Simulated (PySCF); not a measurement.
Excitations are Tamm–Dancoff values on a coarser integration grid. The basis has no diffuse functions, so Rydberg states are missing or too high.

Cartesian coordinates (Å):
SMILES: C[SiH2]CO
```xyz
12

C     -1.6696    -0.1289    -0.1635
Si    -0.0173     0.6331     0.2754
C      1.3802    -0.6424     0.2392
O      2.6731    -0.0417     0.4120
H     -1.6434    -0.5806    -1.1581
H     -1.9445    -0.9073     0.5528
H     -2.4624     0.6226    -0.1579
H      0.3473     1.6911    -0.7139
H     -0.0711     1.2734     1.6167
H      1.3412    -1.2423    -0.6839
H      1.2678    -1.3488     1.0671
H      2.7623     0.6556    -0.2478
```
Charge 0, multiplicity 1.

Problem. Predict the total energy, T1 excitation (TDA), HOMO, S1 oscillator strength and HOMO–LUMO gap from r2SCAN-D4/def2-TZVP (PySCF).

Solution. 
| Item | Value |
|---|---|
| total energy | -445.6916 Ha |
| T1 excitation (TDA) | 5.99 eV |
| HOMO | -6.20 eV |
| S1 oscillator strength | 0.002 |
| HOMO–LUMO gap | 6.39 eV |
